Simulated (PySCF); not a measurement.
**Electron correlation in Cm(80+) (curium, charge +80)**

[Ne] 3s2 3p4, high-spin 3P determinant. Computed with PySCF 2.14 in an even-tempered Gaussian basis (16 s from 28 bohr⁻², ratio 2.5; 10 p from 37 bohr⁻², ratio 2.5; 4 d from 140 bohr⁻², ratio 2.7; 4 f from 220 bohr⁻², ratio 2.7), with the non-relativistic Hamiltonian (point nucleus). Frozen: 1s2; 14 electrons correlated; the 17 highest virtual orbitals of each spin left out.

| level | correlation energy (mhartree) |
| --- | --- |
| CCSD | -602.34 |
| (T) | -0.66 |
| CCSD(T) | -603.00 |

Diagnostics: T1 = 0.00033, D1 = 0.0016, largest double amplitude 0.016.

Question: Is a single reference adequate?

Answer: Yes, within this model without spin-orbit coupling: T1 lies below 0.03 and no double amplitude reaches 0.07.

At this charge a non-relativistic calculation is a model, useful for the Z dependence of the correlation energy.

Spin-orbit coupling is strong in this species, so the high-spin LS determinant is a model state.
